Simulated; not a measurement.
One group Y is varied and pulled off as a radical: Y-Te(OH). Gas-phase values, no solvent. Each species was relaxed from one start; no search for lower structures was made at this level. In the def2 sets, heavy atoms carry core potentials. Strings in code marks are SMILES.

Calculation: B3LYP-D3(BJ)/def2-TZVP // B3LYP-D3(BJ)/def2-SVP. All candidates: neutral, multiplicity 1. B3LYP has the VWN-RPA correlation part, as in Gaussian.

The hole reorganisation energy (four-point) comes out as 0.558 eV and the adiabatic ionisation energy (no zero-point term) comes out as 7.92 eV. The HOMO–LUMO gap is 3.99 eV.

Question: Identify which member has these values.
A. `O[Te]C1CCCC1` (H–O–Te–C torsion -89°, O–Te–C–C torsion 46°)
B. `CC(C)[Te]O` (C–C–Te–O torsion -42°, C–Te–O–H torsion 94°)
C. `C[Te]O` (C–Te–O–H torsion 91°)
D. `O[Te]CC(F)(F)F` (H–O–Te–C torsion -81°, O–Te–C–C torsion 80°)

Answer: C, `C[Te]O` (C–Te–O–H torsion 91°). The others give `CC(C)[Te]O` (C–C–Te–O torsion -42°, C–Te–O–H torsion 94°): 0.581 eV, 7.69 eV, 3.96 eV; `O[Te]CC(F)(F)F` (H–O–Te–C torsion -81°, O–Te–C–C torsion 80°): 0.703 eV, 8.39 eV, 4.08 eV; `O[Te]C1CCCC1` (H–O–Te–C torsion -89°, O–Te–C–C torsion 46°): 0.623 eV, 7.57 eV, 3.94 eV
